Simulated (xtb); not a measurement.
H$_{2}$ISi, doublet, at a GFN2-xTB geometry. Base run: GFN2-xTB (xtb).

Input for xtb:
```
$ xtb mol.xyz --gfn 2 --chrg 0 --uhf 1 --json

# file mol.xyz
4

Si    -1.84359992     0.03632497     0.38543371
I      0.57775042    -0.01202724    -0.09551073
H     -2.37465293     1.28448625    -0.13593458
H     -2.43572063    -1.15559223    -0.19806885
```

Each row names what was changed in the base input (with any setting that the change needs).

```csv
change,ΔE vs base (kcal/mol),SCF cycles,dipole (D)
base,0.000,13,4.78
charge = 1; multiplicity = 1,276.3,16,-
charge = -1; multiplicity = 1,-123.5,13,-
charge = 0; multiplicity = 4,139.1,21,1.26
charge = 0; multiplicity = 6,325.7,23,3.05
charge = 1; multiplicity = 3,336.8,20,-
charge = 2; multiplicity = 2,764.6,27,-
```

All states are at the same geometry, so the differences are vertical. In GFN-xTB differences between charges lack an empirical shift and aren't ionisation energies, and spin states lack spin polarisation.
